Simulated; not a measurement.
Stepwise reaction of `C#C[SiH2]F` with hydrogen fluoride, as a gas-phase model of exchange steps in deposition or etching. ΔE in kJ/mol; ΔG adds harmonic PBE0-D4 terms to CCSD(T)/CBS, at 1 bar.

Isolated molecules relaxed with PBE0-D4/def2-TZVP; ΔE leaves out vibrations. CCSD(T)/CBS adds triple-zeta CCSD(T) − MP2 to the extrapolated MP2 energy (def2 sets, frozen cores). This one scheme is used for every species. DFT in def2-TZVPP. B3LYP here is the variant with VWN-RPA as its local correlation; programs differ in this.

```
step                                      reaction  PBE-D4  B3LYP-D4  ωB97M-V  CCSD(T)/CBS  ΔG(500 K)
   1      `C#C[SiH2]F` + H–F → `C#C[SiH](F)F` + H₂  -127.0    -135.1   -135.7       -132.6     -130.8
   2  `C#C[SiH](F)F` + H–F → `C#C[Si](F)(F)F` + H₂  -127.7    -135.6   -136.9       -133.9     -127.4
```

Problem. By hand: ΔE of the 2 steps together at CCSD(T)/CBS.

Solution. (-132.6) + (-133.9) = -266.5 kJ/mol, or -133.2 kJ/mol a step.

In ΔE the steps differ by no more than 1.3 kJ/mol. All are downhill at CCSD(T)/CBS. ΔG lies between -130.8 and -127.4 kJ/mol a step. PBE-D4 differs from CCSD(T)/CBS by 5.6 to 6.2 kJ/mol a step. Isolated molecules leave out the surface, adducts and barriers. Largest T1 diagnostic: 0.013.

Wall-clock times of runs on species here (2 to 7 atoms): PBE-D4/def2-TZVPP single point (5 runs), 0.1 to 2.9 s each; PBE0-D4/def2-TZVP vibrational analysis (5 runs), 0.15 s to 4.4 min each. They ran on 2 to 4 threads of Arm Neoverse V1 (where recorded). Some hosts were shared with other jobs. The program was a development build.
